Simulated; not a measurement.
Two isomers of CH5BN2O: A = `NBNC=O`, B = `N=COBN`.

Program: an electronic-structure code. Geometries: PBE0-D4/def2-TZVP. ΔE: electronic, gas phase. CCSD(T)/CBS adds triple-zeta CCSD(T) − MP2 to the extrapolated MP2 energy (def2 sets, frozen cores). DFT in def2-TZVPP. B3LYP here is the variant with VWN-RPA as its local correlation; programs differ in this. Each species was taken in one conformer, which may not be the lowest.

A:

```xyz
10

N    -0.631    1.440   -1.035
B    -0.030    0.759    0.025
N     0.044   -0.682    0.011
C     0.604   -1.475    0.981
O     1.121   -1.089    1.995
H    -1.035    1.004   -1.846
H    -0.694    2.442   -1.047
H     0.424    1.359    0.946
H    -0.338   -1.204   -0.764
H     0.533   -2.553    0.735
```

B:

```xyz
10

N     1.387   -0.642    0.460
C     0.843    0.308    1.088
O    -0.312    0.880    0.749
B    -1.122    0.542   -0.346
N    -0.812   -0.464   -1.243
H     2.257   -0.905    0.911
H     1.249    0.780    1.987
H    -2.115    1.198   -0.449
H     0.032   -1.009   -1.140
H    -1.408   -0.687   -2.019
```

(1) Which is lower in electronic energy at CCSD(T)/CBS, and by how much? (Estimate.)

(2) Give E(B) − E(A) in kcal/mol with LDA (SPW92), CCSD(T)/def2-TZVPP, B3LYP-D4, B3LYP, BLYP-D4, CCSD(T)/def2-SVP, CCSD/def2-TZVPP. (Best estimate.)

(3) Does the order hold for the free energy at 298.15 K (harmonic terms from PBE0-D4)? (Estimate.)

Largest T1 diagnostic: 0.015.

Answers

(1) The program gave: A, by 4.8 kcal/mol.

(2) The program gave: LDA (SPW92) 5.6, CCSD(T)/def2-TZVPP 4.9, B3LYP-D4 6.2, B3LYP 6.7, BLYP-D4 6.4, CCSD(T)/def2-SVP 6.1, CCSD/def2-TZVPP 5.1. None reverses the order clearly.

(3) The calculation gave: Yes: G(B) − G(A) = +5.2 kcal/mol, for one conformer each.

At CCSD(T), def2-SVP lies +1.3 kcal/mol from the extrapolated value and def2-TZVPP +0.1 kcal/mol. From BLYP to BHLYP (50 % exact exchange), in def2-TZVPP and without D4, E(B) − E(A) moves by −0.9 kcal/mol.

Wall-clock times of runs on species here (10 atoms): BLYP-D4/def2-TZVPP single point (2 runs), 2.9 to 4.7 s each; PBE0-D4/def2-TZVPP single point (2 runs), 3.4 to 5.5 s each; B3LYP-D4/def2-TZVPP single point (2 runs), 5.5 to 9 s each; PBE0-D4/def2-TZVP relaxation (2 runs), 41 to 46 s each; PBE0-D4/def2-TZVP vibrational analysis (2 runs), 3 to 4.6 min each; CCSD(T)/def2-TZVPP single point (2 runs), 2.9 to 4.7 min each. They ran on 2 threads of Arm Neoverse N1 or Arm Neoverse V1. The hosts were shared, and the program was a development build.
